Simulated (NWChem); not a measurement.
```
             SMILES  formula  geometry optimised at
-  ----------------  -------  ---------------------
A            FB(F)S    BHSF2          PBE0/def2-SVP
B  [F][In]([SH])[F]   InHSF2          PBE0/def2-SVP
C  [F][Al]([F])[SH]   AlHSF2          PBE0/def2-SVP
D  [F][Ga]([F])[SH]   GaHSF2          PBE0/def2-SVP
```

### Question
Rank by lowest singlet excitation energy, lowest first, as NWChem gives it at PBE/def2-SVPD, TDA; def2 core potentials past Kr. Flexible species stand in one conformer each, which need not be the lowest.

### Answer
B (3.69 eV), D (4.74 eV), C (5.15 eV), A (6.45 eV)
